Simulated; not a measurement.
Q: Es V, configuration [Rn] 5f8 7p1 (not the ground configuration). All-electron calculation, scalar-relativistic Kohn-Sham, HCTH/407, spin-polarised, spherical densities, point nucleus; open shells are filled with parallel spins first (spin-orbit coupling, left out, can overturn this in heavy ions). Program: a radial shooting solver on a logarithmic mesh with Libxc functionals. Some entries of the table are withheld. Estimate them.

orbital,occ.,eigenvalue (eV),r(max) (bohr),<1/r> (bohr^-1)
1s up,1,-139397.0,0.007038,141.9
1s down,1,-139397.0,0.007038,141.9
2s up,1,-26889.02,0.04288,33.44
2s down,1,-26888.95,0.04288,33.44
2p up,3,-21678.57,0.03757,26.56
2p down,3,-21678.50,0.03757,26.56
3s up,1,-6993.052,0.1221,12.21
3s down,1,-6992.018,0.1221,12.21
3p up,3,-5572.569,0.1269,10.31
3p down,3,-5571.470,0.1269,10.31
3d up,5,-4488.979,0.1041,9.478
3d down,5,-4488.092,0.1041,9.479
4s up,1,-1900.474,0.2708,5.353
4s down,1,-1899.775,0.2708,5.351
4p up,3,-1438.111,0.2935,4.597
4p down,3,-1437.505,0.2935,4.597
4d up,5,-1025.268,0.2958,4.149
4d down,5,-1024.587,0.2959,4.150
4f up,7,-604.9389,0.2530,3.813
4f down,7,-603.9099,0.2531,3.813
5s up,1,-482.1417,0.5521,2.471
5s down,1,-478.9193,0.5513,2.480
5p up,3,-334.3082,0.6182,2.101
5p down,3,-330.2155,0.6168,2.110
5d up,5,-193.0131,0.6887,1.773
5d down,5,-188.2526,0.6863,1.780
6s up,1,-113.1618,1.137,(1)
6s down,1,-109.0112,1.143,(2)
6p up,3,-74.7483,1.350,0.8833
6p down,3,-71.9772,1.367,0.8609
5f up,7,-62.1425,0.8247,(3)
5f down,1,-57.4094,0.8223,(4)
7p up,1,-28.2174,3.109,0.3858
7p down,0,-25.9231,2.956,0.4640

A: 
(1) 6s up <1/r> (bohr^-1): 1.095
(2) 6s down <1/r> (bohr^-1): 1.079
(3) 5f up <1/r> (bohr^-1): 1.294
(4) 5f down <1/r> (bohr^-1): 1.281

The run behind this took 0.46 s on one thread (processor not recorded).
